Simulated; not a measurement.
Compare A (`[SiH3]C1[SiH2]N[SiH2]1`) with its isomer B (`C[Si]N([SiH3])[SiH3]`).

Isolated molecules relaxed with PBE0-D4/def2-TZVP; ΔE leaves out vibrations. CBS: MP2 limit from def2 TZ/QZ plus the TZ coupled-cluster correction, frozen cores. Functionals use def2-TZVPP. B3LYP here is the variant with VWN-RPA as its local correlation; programs differ in this. Each species was taken in one conformer, which may not be the lowest.

(1) Which is lower in electronic energy at CCSD(T)/CBS, and by how much? (An estimate is asked.)

(2) Give E(B) − E(A) in kcal/mol with B3LYP-D4, PBE-D4, CCSD(T)/def2-TZVPP, B2PLYP, B3LYP, CCSD/def2-TZVPP, r2SCAN-D4. (An estimate is asked.)

Largest T1 diagnostic: 0.013.

## Answers

(1) The calculation gave: A, by 16.9 kcal/mol.

(2) The program gave: B3LYP-D4 13.2, PBE-D4 16.4, CCSD(T)/def2-TZVPP 15.3, B2PLYP 15.3, B3LYP 13.7, CCSD/def2-TZVPP 15.5, r2SCAN-D4 19.7. None reverses the order clearly.

From PBE to PBE0 (25 % exact exchange), in def2-TZVPP and without D4, E(B) − E(A) moves by +3.1 kcal/mol.

Wall times of runs on species here (14 atoms): PBE-D4/def2-TZVPP single point (2 runs), 2.6 to 4.4 s each; CCSD(T)/def2-TZVPP single point (2 runs), 6.9 to 16 min each. They ran on 4 threads of Arm Neoverse V1 or Intel Xeon Platinum 8488C. The hosts were shared with other jobs. The program was a development build.
